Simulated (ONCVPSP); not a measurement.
## PBEsol ONCV dataset for U, scalar-relativistic all-electron reference.

ONCVPSP 4.0.1 input, shortened (lines: element, Z, core and valence counts, functional; n l f; lmax; l rc ep ncon nbas qcut; lloc lpopt rc5 dvloc0; l nproj debl; icmod fcfact rcfact), PBEsol, scalar-relativistic:

```
  U 92.00   15    2  -116133      upf
    1    0    2.00
    2    0    2.00
    2    1    6.00
    3    0    2.00
    3    1    6.00
    3    2   10.00
    4    0    2.00
    4    1    6.00
    4    2   10.00
    4    3   14.00
    5    0    2.00
    5    1    6.00
    5    2   10.00
    6    0    2.00
    6    1    6.00
    5    3    4.00
    7    0    2.00
    3
    0    3.60    0.00    3    7    2.20
    1    3.20    0.03    4    9    2.80
    2    3.60    0.02    3    8    3.10
    3    1.25    0.00    4    7    9.40
    4    3    0.80    1.00
    0    1    3.90
    1    2    1.10
    2    2    3.80
    3    2    3.00
    0    0.00    0.00
```

All-electron outer shells of the reference configuration (PBEsol, scalar-relativistic, ld1.x):

```json
{"shell": "7s", "level (eV)": "-3.85", "outermost node (bohr)": "1.77", "outermost maximum (bohr)": "3.59"}
{"shell": "6d", "level (eV)": "-1.62", "outermost node (bohr)": "1.08", "outermost maximum (bohr)": "2.53"}
{"shell": "7p", "level (eV)": "-1.01", "outermost node (bohr)": "2.27", "outermost maximum (bohr)": "5.16"}
{"shell": "5f", "level (eV)": "-0.83", "outermost node (bohr)": "0.44", "outermost maximum (bohr)": "1.08"}
```

(1) Does the generator finish with these settings?

Results:

(1) No. ONCVPSP 4.0.1 stopped with "ERROR pspot: first pseudo wave function has node, program will stop": the optimised pseudo-wave of the first projector has a node, so the radial equation cannot be inverted for a potential. It happened in the s channel.

The ONCVPSP run behind this lasted 0.72 s of wall time on one thread (processor not recorded).
